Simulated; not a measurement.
Results at the PBE0-D4/def2-TZVP geometry: ideal-gas entropy at 298 K and 1 bar (rigid rotor, harmonic PBE0-D4/def2-TZVP) 327 J/(mol·K); HOMO–LUMO gap (PBE/def2-TZVPP) 4.61 eV; HOMO–LUMO gap (PBE0/def2-TZVPP) 6.68 eV.

**Question.** Which molecule gave them?
A. `C#C[BH][ZnH]`
B. `F[C@H]1[SiH2][C@@H]1Cl`
C. `N#C[SiH2]N[SiH3]`
D. `CC(O)S`

**Answer.** B. The others give `C#C[BH][ZnH]`: 316, 2.12, 4.07; `CC(O)S`: 309, 5.36, 7.58; `N#C[SiH2]N[SiH3]`: 371, 5.06, 7.34.

Wall-clock times of runs on species here: PBE0-D4/def2-TZVP vibrational analysis (4 runs), 84 s to 2.5 min each. They ran on 2 to 4 threads of various Arm Neoverse and Intel Xeon processors (where recorded). Some shared hosts; development build.
